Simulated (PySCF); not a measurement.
Static response to an electric field

C₂H₉PSi₂.
Numbering: `[CH2:1]=[CH:2][SiH2:3][PH:4][SiH3:5]` (hydrogens: H6, H7 on C1; H8 on C2; H9, H10 on Si3; H11 on P4; H12, H13, H14 on Si5)

Geometry (GFN2-xTB, Å), atoms numbered from 1 in this order:
```
atom  x, y, z in Å
C1    -1.8865   -0.6634    0.6607
C2    -1.7003    0.6268    0.8856
Si3   -0.5417    1.7072   -0.1320
P4     0.5199    0.3678   -1.5757
Si5    2.0937   -0.5591   -0.3008
H6    -2.5588   -1.2737    1.2450
H7    -1.3636   -1.1697   -0.1389
H8    -2.2452    1.1052    1.6896
H9    -1.2952    2.6849   -0.9265
H10    0.3645    2.4376    0.7698
H11    1.3274    1.3635   -2.0836
H12    3.0848   -1.1401   -1.2058
H13    1.4435   -1.5992    0.4943
H14    2.7569    0.3915    0.5961
```

Level: wB97X-D/def2-SVPD (PySCF), static field, nuclei fixed, core orbitals frozen in the response. The polarisability tensor in these axes (au):

```
x   110.46  -7.41  -6.17
y    -7.41 108.79  -0.27
z    -6.17  -0.27  96.41
```

Question: What are the eigenvalues, a third of the trace, and Δα (Δα² = ½Σ(αi − αj)² over the three pairs)?

Answer: Principal values 93.45, 104.18 and 118.04 au; mean 105.22 au = 15.59 Å³ = 17.35 × 10⁻⁴⁰ C²·m²/J; Δα = 21.36 au (20 % of the mean).

Question: What is the dipole moment, and where does it point?

Answer: (-0.06, 0.10, 0.80) D, 0.81 D in size, pointing from the negative to the positive side. Measured along this direction, the outermost atoms are H11 at the negative end and H8 at the positive end.

Question: Give the principal axes and the span of the nuclei along them.

Answer: Largest value along (0.77, -0.61, -0.21), where the nuclei span 6.06 Å; middle along (0.49, 0.76, -0.42), 5.31 Å; least along (0.41, 0.22, 0.88), 2.85 Å. The response follows the extents in order.

Question: Traceless (Buckingham) quadrupole moment about the centre of nuclear charge: eigenvalues?

Answer: -5.59, 0.35, 5.23 D·Å. The values depend on the origin, since the dipole doesn't vanish. The electronic extent ⟨r²⟩ about the same centre is 1058 bohr², a root-mean-square distance of 2.15 Å for the 64 electrons.

Question: Estimate the molar refractivity from the static electronic polarisability.

Answer: Lorentz–Lorenz: R = (4π/3)N_A α = 2.5225 cm³/(mol·Å³) × 15.59 Å³ = 39.3 cm³/mol, in the limit of long wavelengths.

Question: What depolarisation ratio follows for Rayleigh scattering of linearly polarised light, taking the static tensor?

Answer: ρ = 3Δα²/(45ᾱ² + 4Δα²) = 1368.3/(498225 + 1824.4) = 0.00274.

Question: Refractivity n − 1 of an ideal gas of it at 400 K and 1 atm, from the electronic α?

Answer: N = p/kT = 1.8347 × 10¹⁹ cm⁻³, so n − 1 = 2π × N × 15.59 × 10⁻²⁴ cm³ = 1797 × 10⁻⁶ at long wavelengths.

The structure is a single GFN2-xTB conformer in the gas phase; no vibrational or solvent corrections.

The TDDFT wB97X-D/def2-SVPD run behind this (14 atoms in its input) needed 31 s of wall time on one thread (processor not recorded).
